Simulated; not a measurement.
The cluster C8S⁺. Charge 1, multiplicity 2. Geometry PBE0-D4/def2-SVP.

```tsv
atom	x (Å)	y (Å)	z (Å)
S1	-0.041	-0.734	1.508
C2	-4.628	0.790	-1.003
C3	2.416	-0.160	0.118
C4	1.292	-0.371	0.626
C5	-2.423	-0.045	0.044
C6	-3.567	0.215	-0.564
C7	4.689	0.568	-0.861
C8	3.589	0.044	-0.454
C9	-1.327	-0.308	0.586
```

HSE06 is defined as in plane-wave codes, on full-range PBE exchange. At HF/def2-TZVP, PBE-D4/def2-SVP, PBE-D4/def2-TZVP, PBE0-D4/def2-SVP and others the charge 1 doublet is spin-contaminated (final ⟨S²⟩ up to 3.05, 0.75 for a pure state). Another isomer (doublet) lies 5.00 eV lower at PBE0-D4/def2-TZVP; other spin states weren't run for this one.

Problem. Estimate the α-spin orbital energies around the gap (eV) with HF/def2-TZVP, PBE-D4/def2-SVP, PBE-D4/def2-TZVP, PBE0-D4/def2-SVP, HSE06-D4/def2-TZVP.

Solution. 
```json
{"orbital": "HOMO−5", "HF/def2-TZVP": "-18.63", "PBE-D4/def2-SVP": "-13.80", "PBE-D4/def2-TZVP": "-13.77", "PBE0-D4/def2-SVP": "-15.23", "HSE06-D4/def2-TZVP": "-14.72"}
{"orbital": "HOMO−4", "HF/def2-TZVP": "-17.82", "PBE-D4/def2-SVP": "-12.92", "PBE-D4/def2-TZVP": "-12.83", "PBE0-D4/def2-SVP": "-14.54", "HSE06-D4/def2-TZVP": "-13.98"}
{"orbital": "HOMO−3", "HF/def2-TZVP": "-17.12", "PBE-D4/def2-SVP": "-12.83", "PBE-D4/def2-TZVP": "-12.76", "PBE0-D4/def2-SVP": "-14.25", "HSE06-D4/def2-TZVP": "-13.75"}
{"orbital": "HOMO−2", "HF/def2-TZVP": "-16.16", "PBE-D4/def2-SVP": "-12.07", "PBE-D4/def2-TZVP": "-12.08", "PBE0-D4/def2-SVP": "-13.12", "HSE06-D4/def2-TZVP": "-12.67"}
{"orbital": "HOMO−1", "HF/def2-TZVP": "-16.05", "PBE-D4/def2-SVP": "-11.94", "PBE-D4/def2-TZVP": "-11.93", "PBE0-D4/def2-SVP": "-12.99", "HSE06-D4/def2-TZVP": "-12.63"}
{"orbital": "HOMO", "HF/def2-TZVP": "-15.97", "PBE-D4/def2-SVP": "-11.79", "PBE-D4/def2-TZVP": "-11.78", "PBE0-D4/def2-SVP": "-12.95", "HSE06-D4/def2-TZVP": "-12.50"}
{"orbital": "LUMO", "HF/def2-TZVP": "-6.55", "PBE-D4/def2-SVP": "-11.02", "PBE-D4/def2-TZVP": "-11.00", "PBE0-D4/def2-SVP": "-10.56", "HSE06-D4/def2-TZVP": "-10.83"}
{"orbital": "LUMO+1", "HF/def2-TZVP": "-2.57", "PBE-D4/def2-SVP": "-8.04", "PBE-D4/def2-TZVP": "-8.09", "PBE0-D4/def2-SVP": "-7.23", "HSE06-D4/def2-TZVP": "-7.60"}
{"orbital": "LUMO+2", "HF/def2-TZVP": "-2.39", "PBE-D4/def2-SVP": "-7.95", "PBE-D4/def2-TZVP": "-8.03", "PBE0-D4/def2-SVP": "-7.11", "HSE06-D4/def2-TZVP": "-7.51"}
{"orbital": "LUMO+3", "HF/def2-TZVP": "-2.21", "PBE-D4/def2-SVP": "-7.86", "PBE-D4/def2-TZVP": "-7.88", "PBE0-D4/def2-SVP": "-6.90", "HSE06-D4/def2-TZVP": "-7.31"}
{"orbital": "LUMO+4", "HF/def2-TZVP": "-1.42", "PBE-D4/def2-SVP": "-6.97", "PBE-D4/def2-TZVP": "-7.01", "PBE0-D4/def2-SVP": "-5.90", "HSE06-D4/def2-TZVP": "-6.32"}
{"orbital": "LUMO+5", "HF/def2-TZVP": "-0.89", "PBE-D4/def2-SVP": "-4.84", "PBE-D4/def2-TZVP": "-5.19", "PBE0-D4/def2-SVP": "-3.71", "HSE06-D4/def2-TZVP": "-4.50"}
{"orbital": "β HOMO", "HF/def2-TZVP": "-15.13", "PBE-D4/def2-SVP": "-11.64", "PBE-D4/def2-TZVP": "-11.64", "PBE0-D4/def2-SVP": "-12.74", "HSE06-D4/def2-TZVP": "-12.30"}
{"orbital": "β LUMO", "HF/def2-TZVP": "-5.13", "PBE-D4/def2-SVP": "-11.27", "PBE-D4/def2-TZVP": "-11.30", "PBE0-D4/def2-SVP": "-10.39", "HSE06-D4/def2-TZVP": "-10.76"}
```

Run times: 5 timed runs behind this (inputs of 9 atoms) needed 2.8 to 21 s of wall time each (median 12 s), on 4 threads of Arm Neoverse V2. Among them: PBE-D4/def2-SVP single point, 2.8 s; PBE0-D4/def2-SVP single point, 3.6 s; PBE-D4/def2-TZVP single point, 12 s. Launch command: `dft run in.yaml --threads 4 --pin off --events-out ev --progress --plain --max-ram 4787MiB`. The times give a sense of scale, and aren't a controlled comparison. The hosts were shared with other jobs. The program was a development build.
